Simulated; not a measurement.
In3+, configuration [Kr] 4d8 5p2 (not the ground configuration). Calculated with a radial shooting solver on a logarithmic mesh with Libxc functionals: Dirac Kohn-Sham, Wu-Cohen GGA, spin-unpolarised, spherical densities, finite nucleus; open shells fill j = l - 1/2 first; Fermi nuclear charge, rms radius 4.6156 fm.

Unscreened Slater integrals over Kohn-Sham orbitals (hartree). Large and small components are both included. Empty in this configuration: 5s1/2.

integral,value
"F0(5p1/2,5p1/2)",0.37936
"F0(5p1/2,4d5/2)",0.46667
"G3(5p1/2,4d5/2)",0.047549
"F0(5p1/2,4d3/2)",0.46735
"G1(5p1/2,4d3/2)",0.051518
"F0(5p1/2,4p3/2)",0.47703
"G2(5p1/2,4p3/2)",0.031031
"F0(5p1/2,5s1/2)",0.40170
"G1(5p1/2,5s1/2)",0.27268
"F0(4d5/2,4d5/2)",0.82392
"F2(4d5/2,4d5/2)",0.41640
"F4(4d5/2,4d5/2)",0.27515
"F0(4d5/2,4d3/2)",0.82828
"F2(4d5/2,4d3/2)",0.41851
"G2(4d5/2,4d3/2)",0.41822
"G4(4d5/2,4d3/2)",0.27639
"F0(4d5/2,4p3/2)",0.89300
"F2(4d5/2,4p3/2)",0.45102
"G1(4d5/2,4p3/2)",0.57270
"G3(4d5/2,4p3/2)",0.35332
"F0(4d5/2,5s1/2)",0.51885
"G2(4d5/2,5s1/2)",0.076237
"F0(4d3/2,4d3/2)",0.83272
"F2(4d3/2,4d3/2)",0.42074
"F0(4d3/2,4p3/2)",0.89860
"F2(4d3/2,4p3/2)",0.45485
"G1(4d3/2,4p3/2)",0.57825
"G3(4d3/2,4p3/2)",0.35694
"F0(4d3/2,5s1/2)",0.51975
"G2(4d3/2,5s1/2)",0.074137
"F0(4p3/2,4p3/2)",0.98269
"F2(4p3/2,4p3/2)",0.51603
"F0(4p3/2,5s1/2)",0.53265
"G1(4p3/2,5s1/2)",0.040567
"F0(5s1/2,5s1/2)",0.43012

Timing: the run behind this needed 0.14 s of wall time on one thread (processor not recorded).
